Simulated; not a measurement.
Results of a calculation; reference values are marked as such.
Species: Ce+. Configuration: [Kr] 4d10 4f1 5s1 5p6 5d2 6p1 (not the ground configuration). Level of theory: scalar-relativistic Kohn-Sham, PBE, spin-polarised, spherical densities, finite nucleus; open shells are filled with parallel spins first (spin-orbit coupling, left out, can overturn this in heavy ions); Fermi nuclear charge, rms radius 4.8771 fm (a radial shooting solver on a logarithmic mesh with Libxc functionals).

Unscreened Slater integrals over Kohn-Sham orbitals (hartree). They are taken over the spin-up orbitals.

| integral | value |
|---|---|
| F0(6p,6p) | 0.19300 |
| F2(6p,6p) | 0.10589 |
| F0(6p,5d) | 0.23188 |
| F2(6p,5d) | 0.084104 |
| G1(6p,5d) | 0.044049 |
| G3(6p,5d) | 0.034840 |
| F0(6p,4f) | 0.25204 |
| F2(6p,4f) | 0.036383 |
| G2(6p,4f) | 0.0095148 |
| G4(6p,4f) | 0.0086706 |
| F0(6p,5p) | 0.24290 |
| F2(6p,5p) | 0.059030 |
| G0(6p,5p) | 0.010871 |
| G2(6p,5p) | 0.014799 |
| F0(5d,5d) | 0.36215 |
| F2(5d,5d) | 0.18856 |
| F4(5d,5d) | 0.12479 |
| F0(5d,4f) | 0.45647 |
| F2(5d,4f) | 0.13082 |
| F4(5d,4f) | 0.067634 |
| G1(5d,4f) | 0.071874 |
| G3(5d,4f) | 0.056142 |
| G5(5d,4f) | 0.042348 |
| F0(5d,5p) | 0.41916 |
| F2(5d,5p) | 0.20216 |
| G1(5d,5p) | 0.23446 |
| G3(5d,5p) | 0.14534 |
| F0(4f,4f) | 0.87826 |
| F2(4f,4f) | 0.41017 |
| F4(4f,4f) | 0.25584 |
| F6(4f,4f) | 0.18362 |
| F0(4f,5p) | 0.61131 |
| F2(4f,5p) | 0.23084 |
| G2(4f,5p) | 0.13396 |
| G4(4f,5p) | 0.10160 |
| F0(5p,5p) | 0.52267 |
| F2(5p,5p) | 0.28281 |

Derived for the open shells (J is the average intra-shell exchange parameter used in DFT+U). 4f: F4/F2 = 0.624, F6/F2 = 0.448, J = (286 F2 + 195 F4 + 250 F6)/6435 = 0.03312 hartree. 5d: Racah B = F2/49 - 5 F4/441 = 0.002433 hartree, C = 35 F4/441 = 0.009904 hartree, C/B = 4.07, F4/F2 = 0.662, J = (F2 + F4)/14 = 0.02238 hartree. 6p: J = F2/5 = 0.02118 hartree.

Cost: the calculation behind this took 0.25 s on one thread (processor not recorded).
